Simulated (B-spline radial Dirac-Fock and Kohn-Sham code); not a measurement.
# Form factor and incoherent scattering function of Es⁵⁹⁺

System: einsteinium as Es⁵⁹⁺ in the configuration 1s2 2s2 2p6 3s2 3p6 3d10 4s2 4p6 4d4.

The computed values come from a radial B-spline solver: configuration-average Dirac-Fock orbitals. f₀ is the Fourier transform of the spherical electron density, S the Waller-Hartree incoherent function, and s = sin θ/λ.

| s (Å⁻¹) | f₀ | S |
| --- | --- | --- |
| 0 | 40.000 | 0.000 |
| 0.05 | 39.974 | 0.023 |
| 0.1 | 39.897 | 0.093 |
| 0.15 | 39.769 | 0.207 |
| 0.2 | 39.591 | 0.366 |
| 0.25 | 39.364 | 0.568 |
| 0.3 | 39.089 | 0.810 |
| 0.35 | 38.769 | 1.090 |
| 0.4 | 38.405 | 1.405 |
| 0.45 | 38.000 | 1.753 |
| 0.5 | 37.556 | 2.129 |
| 0.6 | 36.561 | 2.957 |
| 0.7 | 35.445 | 3.862 |
| 0.8 | 34.232 | 4.818 |
| 0.9 | 32.948 | 5.803 |
| 1 | 31.618 | 6.799 |
| 1.1 | 30.265 | 7.790 |
| 1.2 | 28.913 | 8.765 |
| 1.4 | 26.283 | 10.641 |
| 1.6 | 23.849 | 12.401 |
| 1.8 | 21.681 | 14.041 |
| 2 | 19.804 | 15.564 |
| 2.5 | 16.242 | 18.864 |
| 3 | 13.756 | 21.491 |
| 3.5 | 11.762 | 23.615 |
| 4 | 10.021 | 25.421 |
| 5 | 7.319 | 28.414 |
| 6 | 5.756 | 30.744 |

f₀ starts at the number of electrons, 40, and has fallen to half at s ≈ 1.98 Å⁻¹. The sum of ⟨r²⟩ over the electrons is 1.400 bohr².
